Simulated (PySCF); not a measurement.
Run record: geometry optimisation, `C[Se]C#Cc1ncncn1`.

Computed with PBE0-D3(BJ)/def2-SVP geometry optimisation, gas phase (PySCF 2.14.0). Start geometry: GFN2-xTB. A driver script takes a list of jobs; this job's settings line and coordinates (Å) are shown.

Input:
```
{"job": {"xc": "PBE0", "basis": "def2-SVP", "d3": "d3bj", "grid": 2, "kind": "geom"}, "charge": 0, "multiplicity": 1}
C      3.895318    -0.428251     0.160636
Se     3.213062     1.410800     0.097156
C      1.464640     0.994008     0.057063
C      0.280492     0.727518     0.030538
C     -1.077149     0.365720     0.001776
N     -1.371501    -0.941878     0.021680
C     -2.655830    -1.221406    -0.008262
N     -3.641939    -0.337468    -0.053714
C     -3.242176     0.926033    -0.069176
N     -1.994470     1.339769    -0.044173
H      3.567994    -0.959284    -0.729154
H      4.980105    -0.371487     0.189490
H      3.518018    -0.915191     1.055826
H     -2.930163    -2.269514     0.006398
H     -4.010815     1.688620    -0.104928
```

Output:
```
step   0  E = -2796.06390822  max force = 0.014115
step   1  E = -2796.06528596  max force = 0.002498
step   2  E = -2796.06531610  max force = 0.000716
step   3  E = -2796.06532606  max force = 0.000647
step   4  E = -2796.06533045  max force = 0.000346
optimisation converged
```

Energies in Eh; «max force» is the largest Cartesian gradient component in Eh/bohr.

Question: Give the first gradient maximum in eV/Å.

Answer: With 1 Eh/bohr = 51.422 eV/Å, 0.726 eV/Å.

Question: How much energy does the optimisation release, in kJ/mol?

Answer: E(step 0) − E(last step) = 0.001422 Eh, which is 3.7 kJ/mol.

Main results: final energy -2796.06533 Eh after 4 steps; dipole 2.83 D.

Question: Give the final coordinates.

Answer: 0.079 Å rms from the input after alignment:
```
atom  x, y, z in Å
C1     4.1909   -0.2677    0.1515
Se2    3.4262    1.5248    0.0904
C3     1.6807    1.0570    0.0482
C4     0.4930    0.7748    0.0181
C5    -0.8913    0.4351   -0.0166
N6    -1.2118   -0.8672    0.0034
C7    -2.5124   -1.1169   -0.0307
N8    -3.4822   -0.2069   -0.0816
C9    -3.0470    1.0509   -0.0969
N10   -1.7804    1.4373   -0.0668
H11    3.9046   -0.8248   -0.7484
H12    5.2803   -0.1311    0.1795
H13    3.8533   -0.7854    1.0571
H14   -2.8161   -2.1711   -0.0157
H15   -3.8058    1.8420   -0.1383
```

Question: How long does this job take on an Arm Neoverse V1 with one thread, shared host? And the peak memory of the process?

Answer: About 87 s, with 0.90 GiB resident at the peak, the Python interpreter and its libraries included.
Labels such as C1 count atoms from 1, the log's own numbers from 0.
